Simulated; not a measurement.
Values are calculated unless marked as measured or tabulated.
Species: K IV. Configuration: [Ne] 3s2 3p(1/2: 1, 3/2: 3).

Level of theory: Dirac Kohn-Sham, BLYP, spin-unpolarised, spherical densities, finite nucleus; Fermi nuclear charge, rms radius 3.4349 fm (a radial shooting solver on a logarithmic mesh with Libxc functionals).

Energy parts (hartree):
part                       energy
total                  -599.26232
kinetic                 603.51187
electron-nucleus      -1403.16496
Hartree                 232.79132
exchange-correlation    -32.40055

Orbitals (lengths in bohr, moments of r in powers of bohr):
1s1/2: occ. 2; eigenvalue (hartree) -131.1051; <r> 0.08104; <1/r> 18.72
2s1/2: occ. 2; eigenvalue (hartree) -14.54537; <r> 0.3872; <1/r> 3.809
2p1/2: occ. 2; eigenvalue (hartree) -11.93780; <r> 0.3482; <1/r> 3.733
2p3/2: occ. 4; eigenvalue (hartree) -11.83091; <r> 0.3507; <1/r> 3.697
3s1/2: occ. 2; eigenvalue (hartree) -2.65341; <r> 1.201; <1/r> 1.165
3p1/2: occ. 1; eigenvalue (hartree) -2.01618; <r> 1.291; <1/r> 1.058
3p3/2: occ. 3; eigenvalue (hartree) -2.00398; <r> 1.297; <1/r> 1.051

The highest occupied level is 3p3/2 at -54.531 eV. The electron density at the nucleus is 5200 e/bohr^3. For comparison, the ionisation energy in NIST's Atomic Spectra Database is 60.92 eV (semi-empirical). In exact Kohn-Sham theory the highest level is minus the ionisation energy, but local and semilocal functionals leave it too shallow, through self-interaction and a potential that decays too fast; potentials with the right tail come closer. Summed over all electrons, <r^2> = 12.42 bohr^2, which gives a Langevin (diamagnetic) susceptibility term of -9.84 x 10^-6 cm^3/mol.

Beside tabulated values, note that spin-unpolarised runs miss the spin-polarisation part of the exchange energy of open shells.

The calculation behind this took 0.06 s on one thread (processor not recorded).
